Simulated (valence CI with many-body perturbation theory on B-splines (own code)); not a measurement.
**E1 line list for Es⁸⁶⁺**

Level of theory: configuration interaction combined with many-body perturbation theory (CI+MBPT): three valence electrons over a frozen Dirac-Fock core [Ne], radial functions for each j: 11 s, 11 p, 10 d, 8 f, 5 g, 2 h, with the one-electron correlation potential Σ1 (screened to all orders), the two-electron term Σ2, the three-electron term Σ3, Breit, model QED; selected single and double excitations, second order for the rest, scaled by the run's own slope (own B-spline code, finite nucleus).

The last digits are not significant, and no measured levels were compared; by estimate large intervals hold to a few tenths of a per cent, small ones and those within an open d or f shell to about a per cent.

Lines 151 to 200 of 573 in falling wavelength, among levels below 7030.8 eV, chosen from the strongest by gf and those to the six lowest levels. Wavelengths and rates use the calculated energies. Electric multipoles are in the length gauge with retardation, E1 and E2 with the static RPA response of the core. Weak lines are less certain than strong ones. Lines between different terms over intervals too small for the method are left out, as are lines whose strength nearly cancels. The highest levels of a list are the least certain.

Levels are named by their leading jj configuration (3d3/2^4 stands for four electrons in 3d with j = 3/2), which in mixed levels can hold well under half, so a name can repeat and another be missing. Letters in brackets count levels of one name in rising energy.

```
λ vac (nm)                          Upper                          Lower   A (s⁻¹)  S (a.u.)
     1.936      (3d3/2 3d5/2^2) J=3/2 [b]  (3p3/2 3d3/2 3d5/2) J=5/2 [d]  1.53e+12  2.19e-02
     1.935         (3s 3p1/2 3d5/2) J=7/2         (3s 3p1/2 3p3/2) J=5/2  1.11e+12  3.17e-02
     1.935          (3p1/2^2 3d5/2) J=5/2          (3p1/2^2 3p3/2) J=3/2  7.55e+11  1.62e-02
     1.934      (3p3/2 3d5/2^2) J=3/2 [b]          (3p3/2^2 3d5/2) J=3/2  2.49e+12  3.56e-02
     1.934         (3d3/2 3d5/2^2) J=11/2     (3p3/2 3d3/2 3d5/2) J=11/2  5.92e+11  2.54e-02
     1.931     (3s 3p3/2 3d5/2) J=7/2 [a]             (3s 3p3/2^2) J=5/2  1.55e+12  4.42e-02
     1.931  (3p1/2 3d3/2 3d5/2) J=5/2 [b]             (3s 3d3/2^2) J=3/2  4.95e+11  1.06e-02
     1.930  (3p1/2 3p3/2 3d5/2) J=5/2 [b]          (3p1/2 3p3/2^2) J=3/2  1.70e+12  3.61e-02
     1.930          (3d3/2 3d5/2^2) J=1/2  (3p3/2 3d3/2 3d5/2) J=1/2 [a]  1.04e+12  7.37e-03
     1.928          (3d3/2 3d5/2^2) J=1/2  (3p3/2 3d3/2 3d5/2) J=3/2 [a]  9.24e+11  6.54e-03
     1.928      (3d3/2 3d5/2^2) J=5/2 [a]  (3p3/2 3d3/2 3d5/2) J=5/2 [a]  3.57e+11  7.57e-03
     1.924     (3s 3p3/2 3d5/2) J=3/2 [b]             (3s 3p3/2^2) J=1/2  1.09e+12  1.53e-02
     1.924  (3p3/2 3d3/2 3d5/2) J=5/2 [c]      (3p3/2^2 3d3/2) J=3/2 [a]  8.64e+11  1.82e-02
     1.923  (3p1/2 3d3/2 3d5/2) J=7/2 [b]  (3p1/2 3p3/2 3d3/2) J=5/2 [b]  9.82e+11  2.76e-02
     1.922     (3s 3p1/2 3d5/2) J=5/2 [a]     (3s 3p1/2 3p3/2) J=3/2 [a]  1.28e+12  2.68e-02
     1.917             (3s 3d5/2^2) J=5/2     (3s 3p3/2 3d5/2) J=7/2 [a]  3.02e+11  6.31e-03
     1.915  (3p1/2 3d3/2 3d5/2) J=3/2 [b]  (3p1/2 3p3/2 3d3/2) J=1/2 [b]  7.13e+11  9.89e-03
     1.915      (3d3/2 3d5/2^2) J=3/2 [b]  (3p3/2 3d3/2 3d5/2) J=3/2 [c]  4.95e+11  6.86e-03
     1.913      (3d3/2 3d5/2^2) J=7/2 [b]  (3p3/2 3d3/2 3d5/2) J=7/2 [b]  1.08e+12  2.97e-02
     1.913  (3p1/2 3p3/2 3d5/2) J=7/2 [b]     (3s 3p3/2 3d3/2) J=5/2 [a]  1.45e+12  4.00e-02
     1.910          (3p1/2 3d5/2^2) J=1/2  (3p1/2 3p3/2 3d5/2) J=3/2 [b]  1.68e+12  1.16e-02
     1.907          (3p1/2 3d5/2^2) J=7/2  (3p1/2 3p3/2 3d5/2) J=7/2 [a]  5.40e+11  1.48e-02
     1.905  (3p3/2 3d3/2 3d5/2) J=3/2 [b]      (3p3/2^2 3d3/2) J=3/2 [a]  7.66e+11  1.05e-02
     1.905     (3s 3d3/2 3d5/2) J=3/2 [a]     (3s 3p3/2 3d3/2) J=1/2 [a]  7.56e+11  1.03e-02
     1.902          (3p1/2 3d5/2^2) J=3/2  (3p1/2 3p3/2 3d5/2) J=3/2 [a]  1.29e+12  1.76e-02
     1.900          (3p1/2 3d5/2^2) J=9/2      (3p1/2 3p3/2 3d5/2) J=9/2  5.27e+11  1.78e-02
     1.899             (3s 3d5/2^2) J=1/2         (3s 3p3/2 3d5/2) J=1/2  9.41e+11  6.36e-03
     1.898          (3p1/2 3d5/2^2) J=5/2  (3p1/2 3p3/2 3d5/2) J=5/2 [a]  1.28e+12  2.59e-02
     1.895          (3d3/2 3d5/2^2) J=9/2  (3p3/2 3d3/2 3d5/2) J=9/2 [a]  6.35e+11  2.14e-02
     1.892     (3s 3p1/2 3d5/2) J=5/2 [b]         (3s 3p1/2 3p3/2) J=5/2  2.58e+11  5.18e-03
     1.887             (3s 3d5/2^2) J=5/2     (3s 3p3/2 3d5/2) J=5/2 [a]  1.71e+12  3.39e-02
     1.883      (3d3/2 3d5/2^2) J=5/2 [b]  (3p3/2 3d3/2 3d5/2) J=5/2 [b]  5.37e+11  1.06e-02
     1.881             (3s 3d5/2^2) J=3/2     (3s 3p3/2 3d5/2) J=3/2 [a]  9.87e+11  1.30e-02
     1.880         (3s 3d3/2 3d5/2) J=9/2         (3s 3p3/2 3d3/2) J=7/2  1.28e+12  4.20e-02
     1.880         (3s 3p1/2 3d5/2) J=3/2         (3s 3p1/2 3p3/2) J=5/2  3.56e+10  4.67e-04
     1.861             (3s 3d5/2^2) J=9/2         (3s 3p3/2 3d5/2) J=9/2  7.59e+11  2.42e-02
     1.852     (3s 3d3/2 3d5/2) J=7/2 [b]         (3s 3p3/2 3d3/2) J=7/2  2.28e+11  5.72e-03
     1.843     (3s 3p3/2 3d5/2) J=7/2 [b]             (3s 3p3/2^2) J=5/2  6.99e+11  1.73e-02
     1.840      (3p3/2 3d5/2^2) J=7/2 [b]          (3p3/2^2 3d5/2) J=7/2  9.44e+11  2.32e-02
     1.825      (3p3/2 3d5/2^2) J=3/2 [b]          (3p3/2^2 3d5/2) J=1/2  5.48e+11  6.57e-03
     1.815     (3s 3p1/2 3d5/2) J=5/2 [b]     (3s 3p1/2 3p3/2) J=3/2 [a]  5.58e+09  9.89e-05
     1.804         (3s 3p1/2 3d5/2) J=3/2     (3s 3p1/2 3p3/2) J=3/2 [a]  1.19e+11  1.38e-03
    0.9815             (3s^2 3p3/2) J=3/2             (3s 3p1/2^2) J=1/2  1.60e+10  2.99e-05
    0.7077          (3p3/2^2 3d5/2) J=7/2     (3s 3p3/2 3d5/2) J=5/2 [b]  9.72e+12  1.36e-02
    0.7073  (3p3/2 3d3/2 3d5/2) J=9/2 [a]     (3s 3d3/2 3d5/2) J=7/2 [b]  1.84e+12  3.21e-03
    0.7039  (3p3/2 3d3/2 3d5/2) J=7/2 [a]     (3s 3d3/2 3d5/2) J=7/2 [b]  3.66e+12  5.04e-03
    0.7013     (3s 3p1/2 3p3/2) J=3/2 [a]             (3s^2 3p1/2) J=1/2  2.67e+11  1.82e-04
    0.7010  (3p3/2 3d3/2 3d5/2) J=3/2 [a]     (3s 3d3/2 3d5/2) J=3/2 [b]  6.64e+12  4.52e-03
    0.7008  (3p3/2 3d3/2 3d5/2) J=5/2 [b]     (3s 3d3/2 3d5/2) J=3/2 [b]  4.84e+12  4.93e-03
    0.7007     (3s 3p3/2 3d3/2) J=5/2 [b]             (3s^2 3d3/2) J=3/2  2.31e+12  2.35e-03
```

The run behind this took 28 s (wall time) on one thread of AMD EPYC 9R45 (Zen 5). The host was shared, so the time is rough.
